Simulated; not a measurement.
Neutral rhodium, 45 electrons, occupied as [Kr] 4d8 5s1 (the NIST ground configuration). Calculated with a radial shooting solver on a logarithmic mesh with Libxc functionals: Dirac Kohn-Sham, BLYP, spin-unpolarised, spherical densities, point nucleus; open shells fill j = l - 1/2 first.

Normalised radial functions P(r) = r R(r) (large component), r in bohr:

| r | 4s1/2 | 4p1/2 | 4p3/2 |
|---|---|---|---|
| 0.001291 | 0.0522 | 0.0021 | 0.0007 |
| 0.001503 | 0.0597 | 0.0026 | 0.0010 |
| 0.001736 | 0.0676 | 0.0031 | 0.0013 |
| 0.002004 | 0.0765 | 0.0038 | 0.0018 |
| 0.002315 | 0.0864 | 0.0047 | 0.0023 |
| 0.002695 | 0.0979 | 0.0059 | 0.0031 |
| 0.003112 | 0.1099 | 0.0073 | 0.0041 |
| 0.003594 | 0.1229 | 0.0090 | 0.0054 |
| 0.004151 | 0.1370 | 0.0113 | 0.0070 |
| 0.004833 | 0.1529 | 0.0143 | 0.0093 |
| 0.005581 | 0.1687 | 0.0179 | 0.0122 |
| 0.006445 | 0.1850 | 0.0224 | 0.0159 |
| 0.007503 | 0.2021 | 0.0285 | 0.0209 |
| 0.008666 | 0.2178 | 0.0357 | 0.0271 |
| 0.01001 | 0.2321 | 0.0448 | 0.0349 |
| 0.01156 | 0.2440 | 0.0560 | 0.0448 |
| 0.01346 | 0.2526 | 0.0706 | 0.0579 |
| 0.01554 | 0.2553 | 0.0876 | 0.0733 |
| 0.01795 | 0.2509 | 0.1081 | 0.0922 |
| 0.02073 | 0.2376 | 0.1323 | 0.1149 |
| 0.02413 | 0.2116 | 0.1623 | 0.1434 |
| 0.02786 | 0.1737 | 0.1948 | 0.1747 |
| 0.03218 | 0.1217 | 0.2306 | 0.2098 |
| 0.03716 | 0.0552 | 0.2687 | 0.2478 |
| 0.04327 | -0.0295 | 0.3090 | 0.2891 |
| 0.04997 | -0.1200 | 0.3440 | 0.3262 |
| 0.05771 | -0.2144 | 0.3714 | 0.3573 |
| 0.06718 | -0.3083 | 0.3860 | 0.3775 |
| 0.07758 | -0.3794 | 0.3793 | 0.3778 |
| 0.0896 | -0.4191 | 0.3458 | 0.3528 |
| 0.1035 | -0.4135 | 0.2796 | 0.2962 |
| 0.1205 | -0.3461 | 0.1712 | 0.1979 |
| 0.1391 | -0.2198 | 0.0339 | 0.0690 |
| 0.1607 | -0.0393 | -0.1282 | -0.0876 |
| 0.1856 | 0.1753 | -0.2983 | -0.2566 |
| 0.216 | 0.4017 | -0.4596 | -0.4230 |
| 0.2495 | 0.5706 | -0.5647 | -0.5394 |
| 0.2881 | 0.6495 | -0.5941 | -0.5858 |
| 0.3354 | 0.5976 | -0.5196 | -0.5334 |
| 0.3874 | 0.4080 | -0.3428 | -0.3782 |
| 0.4474 | 0.1007 | -0.0769 | -0.1304 |
| 0.5167 | -0.2760 | 0.2441 | 0.1795 |
| 0.6015 | -0.6731 | 0.5886 | 0.5227 |
| 0.6946 | -0.9744 | 0.8645 | 0.8076 |
| 0.8022 | -1.1479 | 1.0461 | 1.0062 |
| 0.9265 | -1.1710 | 1.1081 | 1.0895 |
| 1.079 | -1.0499 | 1.0463 | 1.0497 |
| 1.246 | -0.8462 | 0.8968 | 0.9164 |
| 1.439 | -0.6139 | 0.7015 | 0.7304 |
| 1.661 | -0.4009 | 0.5017 | 0.5329 |
| 1.934 | -0.2270 | 0.3190 | 0.3467 |
| 2.234 | -0.1174 | 0.1882 | 0.2096 |
| 2.58 | -0.0534 | 0.1000 | 0.1145 |
| 3.003 | -0.0199 | 0.0453 | 0.0536 |
| 3.468 | -0.0066 | 0.0187 | 0.0229 |
| 4.005 | -0.0018 | 0.0067 | 0.0085 |
| 4.626 | -0.0004 | 0.0020 | 0.0027 |
| 5.385 | -0.0001 | 0.0005 | 0.0007 |
| 6.219 | 0.0000 | 0.0001 | 0.0001 |
| 7.182 | 0.0000 | 0.0000 | 0.0000 |
| 8.295 | 0.0000 | 0.0000 | 0.0000 |
| 9.656 | 0.0000 | 0.0000 | 0.0000 |
| 11.15 | 0.0000 | 0.0000 | 0.0000 |

4s1/2: eigenvalue -82.304 eV, 3 radial nodes at r = 0.0411, 0.165, 0.466 bohr, <r> = 0.980 bohr, 90 % of the charge inside 1.43 bohr. 4p1/2: eigenvalue -52.925 eV, 2 radial nodes at r = 0.144, 0.464 bohr, <r> = 1.06 bohr, 90 % of the charge inside 1.57 bohr. 4p3/2: eigenvalue -49.002 eV, 2 radial nodes at r = 0.149, 0.476 bohr, <r> = 1.09 bohr, 90 % of the charge inside 1.62 bohr.

The calculation behind this took 0.13 s of wall time on one thread (processor not recorded).
